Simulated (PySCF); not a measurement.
Compound: Tc(vinyl)(CO)5, C₇H₃O₅Tc (singlet state).
Bonds: Tc1–C2, Tc1–C7, Tc1–C9, Tc1–C11, Tc1–C13, Tc1–C15, C2–C3, C7–O8, C9–O10, C11–O12, C13–O14, C15–O16. Hydrogens: H4 on C2; H5, H6 on C3.

Level of theory: PySCF 2.14.0, PBE0-D3(BJ)/def2-SVP geometry optimisation, gas phase, def2 core potentials past Kr.

Question: Give the optimised bond lengths and angles.

Answer: 
```tsv
bond	length (Å)
Tc1–C2	2.197
Tc1–C7	1.970
Tc1–C9 and 3 like bonds	1.986
C2–C3	1.338
C2–H4	1.100
C3–H5	1.097
C3–H6	1.098
C7–O8	1.144
C9–O10 and 3 like bonds	1.138
```

Bonds in one row agree within 0.01 Å and their mean is given. A selection of angles:
```tsv
angle	degrees
C2–Tc1–C7	179.4
C2–Tc1–C9	84.4
C2–Tc1–C11	86.0
C7–Tc1–C9	95.1
C7–Tc1–C11	94.5
C9–Tc1–C11	170.4
C9–Tc1–C13	89.4
C13–Tc1–C15	171.2
Tc1–C2–C3	128.3
Tc1–C7–O8	179.5
Tc1–C9–O10	177.0
```

Tc1 (technetium bonded to 6 C) is distorted octahedral (the three widest angles are 179.4°, 171.2° and 170.4°, the others run from 84.4° to 95.1°). The 6 C–Tc bonds span 1.970 Å (Tc1–C7) to 2.197 Å (Tc1–C2), a spread of 0.227 Å. Of the pairs four or more bonds apart, H5···C15 is among the closest relative to their van der Waals radii: 2.91 Å, 100 % of the sum of Bondi's values.

Point group: near Cs, missed by 0.16 Å at most; the miss may be what the optimiser left on a soft mode. Stationary, but not proved a minimum. Torsions: Tc1–C2–C3–H 0° and 180°.

Timing: the PBE0-D3(BJ)/def2-SVP geometry optimisation behind this (16 atoms in its input) needed 5.3 min on one thread of Arm Neoverse V2, with a peak memory of 1.4 GiB. The host was shared, so the time is rough.
